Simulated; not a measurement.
Results at the PBE0-D4/def2-TZVP geometry: HOMO energy (ωB97M-V/def2-TZVPP) -9.82 eV; HOMO–LUMO gap (PBE0/def2-TZVPP) 6.39 eV; HOMO–LUMO gap (ωB97M-V/def2-TZVPP) 10.54 eV.

Each molecule was computed in one conformer, which needn't be the lowest.

Task: Which molecule gave them?
A. `C=[N][AlH][NH2]`
B. `FC1=C[SiH2]BC1`
C. `C#C[SiH2]B(C)F`
D. `CB1C=C(F)[SiH2]1`

Result: C. The others give `C=[N][AlH][NH2]`: -8.65, 5.56, 10.04; `FC1=C[SiH2]BC1`: -9.66, 5.29, 9.46; `CB1C=C(F)[SiH2]1`: -9.64, 5.95, 10.14.

Wall-clock time of a run on species here: PBE0-D4/def2-TZVP vibrational analysis, 2 min. It ran on 2 threads of Arm Neoverse V1. Shared host; development build.
